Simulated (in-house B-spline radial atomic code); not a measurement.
# RPA and G0W0 on r2SCAN0: Mc⁴⁺

Configuration [Rn] 5f14 6d10 7s1, highest spin, mean-field start r2SCAN0. Computed with an all-electron radial atomic-structure program (B-spline basis): all electrons, scalar-relativistic (spin-free one-electron X2C), finite nucleus, each spin shell either full or empty, empty states to l = 9 with an (l + 1/2)⁻⁴ tail; G0W0 by contour deformation at full frequency.

The configuration is carried over from the isoelectronic series.

Without the two-electron picture change, the correlation of inner shells comes somewhat too large for so heavy an element.

RPA overbinds a lone outer s electron by self-correlation, and G0W0 tends to as well.

Command:
```bash
python run_gw.py task.json out
```
Settings (radii: box in bohr, nucleus in fm):
```
Z                        115
electrons                111
configuration            [Rn] 5f14 6d10 7s1
hamiltonian              x2c
method                   r2scan0
lmax                     9
rms_radius               6.10357
spin_polarised           True
box_radius               11.96
intervals                66
```

Run time, properties included: 21 s on 1 thread of Arm Neoverse N1 (shared host).

Energies (hartree):

| term | value |
| --- | --- |
| mean-field total | -50560.34378 |
| Hartree-Fock functional on these orbitals | -50546.89454 |
| direct second order | -12.18 |
| second-order exchange | 2.9218 |
| SOSEX correction | 2.7867 |

What is the RPA correlation energy, and what remains with SOSEX?

RPA gives -10.858 hartree (-2.66 eV per electron); RPA + SOSEX gives -8.0712, and the second-order doubles -9.2579 hartree (no singles). RPA lacks exchange-type terms and so overcorrelates at short range.

Quasi-particle levels (eV):

```tsv
level	occupied	mean field	Σx - vxc	Σc	QP weight	G0W0
7s up	yes	-56.11	-2.53	?	?	?
6d down	yes	-61.65	-4.50	-0.63	0.930	-66.79
7s down	no	-51.69	5.90	-2.77	0.962	-48.55
```

G0W0 = mean field + (Σx - vxc) + Σc, with Σc (partial-wave tail included) taken at the quasi-particle energy. Only the outer levels were computed. Levels of low weight are left out.

Where does G0W0 put 7s up?

At -60.32 eV, with Σc = -1.67 eV and a quasi-particle weight of 0.954.
